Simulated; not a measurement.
Species: Bh. Configuration: [Hg] 5f14 6p5.75 6d5.25 7s2 (fractional occupations, a model configuration). Calculated with a radial shooting solver on a logarithmic mesh with Libxc functionals: Dirac Kohn-Sham, LDA (Slater exchange, VWN5 correlation), spin-unpolarised, spherical densities, point nucleus; open shells fill j = l - 1/2 first. Some entries of the table are withheld. Estimate them.

orbital  occ.  eigenvalue (hartree)  <r^2> (bohr^2)  r(max) (bohr)
1s1/2       2             -6248.948       0.0001636       0.005889
2s1/2       2             -1241.955        0.002348        0.03763
2p1/2       2             -1201.870        0.001553        0.02536
2p3/2       4             -892.7564        0.002706        0.03653
3s1/2       2             -327.9962         0.01543         0.1078
3p1/2       2             -310.0831         0.01363        0.09871
3p3/2       4             -236.0965         0.01963         0.1205
3d3/2       4             -210.0754         0.01444        0.09142
3d5/2       6             -196.7704         0.01598        0.09686
4s1/2       2             -90.94200         0.06975         0.2387
4p1/2       2             -82.60015             (1)         0.2337
4p3/2       4             -61.90709             (2)         0.2742
4d3/2       4             -49.44526         0.08917         0.2602
4d5/2       6             -45.96228         0.09637         0.2709
4f5/2       6             -29.54639         0.08414         0.2229
4f7/2       8             -28.54209         0.08735         0.2274
5s1/2       2             -22.31117          0.2751         0.4789
5p1/2       2             -18.74270          0.2894         0.4861
5p3/2       4             -13.02087          0.3937         0.5641
5d3/2       4              -7.98080          0.4569         0.5883
5d5/2       6              -7.15661          0.4966         0.6114
6s1/2       2              -3.58224             (3)         0.9749
6p1/2       2              -2.41507           1.473          1.038
6p3/2    3.75              -1.38991           2.223          1.247
5f5/2       6              -1.38289          0.7987         0.6810
5f7/2       8              -1.23249          0.8447         0.6953
7s1/2       2              -0.27236           9.424          2.434
6d3/2       4              -0.20018           5.272          1.606
6d5/2    1.25              -0.13996           6.504          1.722
7p1/2       0              -0.08875           17.41          3.071
7p3/2       0              -0.03350           33.17          4.115

Answer. 
(1) 4p1/2 <r^2> (bohr^2): 0.06834
(2) 4p3/2 <r^2> (bohr^2): 0.09310
(3) 6s1/2 <r^2> (bohr^2): 1.235

The calculation behind this took 0.27 s of wall time on one thread of Intel Xeon Platinum 8375C. The host was shared with other jobs, which can slow a run.
